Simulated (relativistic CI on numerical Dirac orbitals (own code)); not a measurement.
Ac2+: what numerical and physical settings do to a radial Dirac CI calculation

Reference input:

```
atom Ac  Z=89  charge=2  electrons=87
nucleus A=227  rms_radius_fm=5.6697
hamiltonian dirac-coulomb  breit=on  qed=on  c_scale=1
orbitals kli  potential=per-configuration
slater_scale 1
correlation none
mixing on
grid step=0.0125 r_max=107.9
scf mixing=0.4 start=green max_iterations=150 tolerance=2e-08 node_fill=0.05
configurations
  [Rn] 7s
  [Rn] 6d
  [Rn] 7p
end
```

Computed lowest total energy -25705.12153 Ha, first excitation 2072.2 cm⁻¹, 38 SCF steps. Runs with settings changed; * marks those that are bad on purpose:

```
                                   Changed        Outcome  Lowest level  ΔE (Ha)  First excitation (cm⁻¹)  SCF steps                                                                                     Message
                       SCF tolerance 1e-06      converged      7s ²S1/2  6.5e-09                   2072.2         33                                                                                            
  nuclear radius 5.1028 fm, SCF mixing 0.7      converged      7s ²S1/2     -1.8                   2087.7         32                                                                                            
nuclear radius 6.2367 fm, Slater scale 1.2      converged      7s ²S1/2     1.89                   2055.9         38                                                                                            
            node fill of the KLI weights 0      converged      7s ²S1/2   0.0165                   2137.9         38                                                                                            
            configuration list: overfill *        refused                                                          0                configuration [Xe] 4f14 5d10 6s2 7s3: a shell holds more than 4l+2 electrons
                     SCF tolerance 1e-14 *  not converged                                                         82  SCF of 1s2 2s2 2p6 3s2 3p6 3d10 4s2 4p6 4d10 4f14 5s2 5p6 5d10 6s2 6p6 7s did not converge
```

With so few configurations and no correlation, terms lie too far apart (by 10 to 50 % near neutrality), their order can be wrong, and levels of other configurations are missing.
